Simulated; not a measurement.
A set of 12 reactions (ligand exchange), with CCSD(T)/CBS values in kJ/mol:

| reaction | ΔE |
| --- | --- |
| `[GeH3][I]` + CH₃NH₂ → `C[NH][GeH3]` + HI | 84.4 |
| `NB(N)O[SiH3]` + `OBF` → `FBO[SiH3]` + `NB(N)O` | 10.9 |
| `CCB(C)F` + `CCO` → `CCOB(C)F` + `CC` | -147.9 |
| `[SiH3][O][Cd][O][SiH3]` + `[NH2][AlH][Cl]` → `[SiH3][NH][AlH][Cl]` + `[OH][Cd][O][SiH3]` | 53.3 |
| `O[SiH](Cl)[O][GeH3]` + H–F → `F[SiH](Cl)[O][GeH3]` + H₂O | -41.0 |
| `O[SiH](O)C[SiH](O)Cl` + `[SiH3]S` → `O[SiH](O)S[SiH3]` + `C[SiH](O)Cl` | -37.2 |
| `CB(O)F` + CH₃OH → `COB(O)F` + CH₄ | -121.1 |
| `C/[C]([AlH2])=C\[SiH3]` + `CB(C)N` → `CB(C)N[SiH3]` + `C=[C](C)[AlH2]` | -45.2 |
| `FB(S)Cl` + CH₃SH → `CSB(F)Cl` + H₂S | -8.3 |
| `O=C[SiH](Cl)O[SiH3]` + `O[SiH2][SiH3]` → `[SiH3]O[SiH2][SiH3]` + `O=C[SiH](O)Cl` | -1.9 |
| `O=COC[SiH2]Cl` + `N[Si](O)(O)F` → `O[Si](O)(F)N[SiH2]Cl` + `COC=O` | -85.8 |
| `ClB[TeH]` + `OCC(F)(F)F` → `FC(F)(F)COBCl` + H₂Te | -69.4 |

Computed with an electronic-structure code on PBE0-D4/def2-TZVP structures; ΔE is electronic, products minus reactants. CCSD(T)/CBS is the MP2 limit (def2-TZVPP, def2-QZVPP) plus CCSD(T) − MP2 in def2-TZVPP, frozen cores. This one scheme is used for every species. Functionals use def2-TZVPP. B3LYP here is the variant with VWN-RPA as its local correlation; programs differ in this. Elements past krypton have def2 core potentials. For Cd, Ge, I, Te outer-core shells are correlated without core-valence functions, which leaves a few kJ/mol of doubt a bond. Scalar relativity is left out up to krypton. Each species was taken in one conformer, which may not be the lowest.

Q: Give the mean, mean absolute and largest difference (level minus CCSD(T)/CBS, kJ/mol) for: PBE-D4, B3LYP-D4, ωB97X-V, ωB97M-V, B2PLYP, PBE, PBE0, B3LYP, HF/def2-TZVPP, MP2/def2-TZVPP, SCS-MP2/def2-TZVPP, HF/CBS(def2), MP2/CBS(def2), CCSD/CBS(def2). (Estimate.)

A: the program gave:
```tsv
level	mean	mean absolute	largest
PBE-D4	2.9	4.5	11.6
B3LYP-D4	-0.9	2.4	-9.5
ωB97X-V	-0.3	1.7	-10.2
ωB97M-V	-0.3	1.8	-11.5
B2PLYP	-1.3	2.5	-7.7
PBE	2.9	5.0	11.5
PBE0	2.1	3.4	8.2
B3LYP	-1.1	3.6	-10.4
HF/def2-TZVPP	-4.8	10.7	-24.7
MP2/def2-TZVPP	-0.4	1.6	-3.4
SCS-MP2/def2-TZVPP	-1.6	2.9	5.6
HF/CBS(def2)	-5.4	11.3	-25.9
MP2/CBS(def2)	0.3	2.0	7.0
CCSD/CBS(def2)	-0.5	1.4	-3.7
```

The largest T1 diagnostic in the set is 0.016, for `[OH][Cd][O][SiH3]` (customary mark 0.02).

CCSD(T)/CBS is a level of theory with its own doubt, and the functionals carry their triple-zeta basis error, so these figures describe this set and don't rank the functionals.

Wall times of runs on species here (2 to 15 atoms): PBE-D4/def2-TZVPP single point (48 runs), 0.2 to 11 s each on 2 to 4 threads, plus one NVIDIA H100 GPU for 5 of the runs; B97M-V/def2-TZVPP single point (43 runs), 0.45 to 18 s each on 2 to 4 threads, plus one NVIDIA H100 GPU for 2 of the runs; MP2/def2-QZVPP single point (38 runs), 3.9 to 42 s each on 2 to 4 threads, plus one NVIDIA H100 GPU for 5 of the runs; PBE0-D4/def2-TZVP vibrational analysis (42 runs), 0.8 s to 4.8 min each on 2 to 4 threads, plus one NVIDIA H100 GPU for one of the runs. They ran on various AMD EPYC, Arm Neoverse and Intel Xeon processors (where recorded). Some hosts and some GPUs were shared with other jobs. The program was a development build.
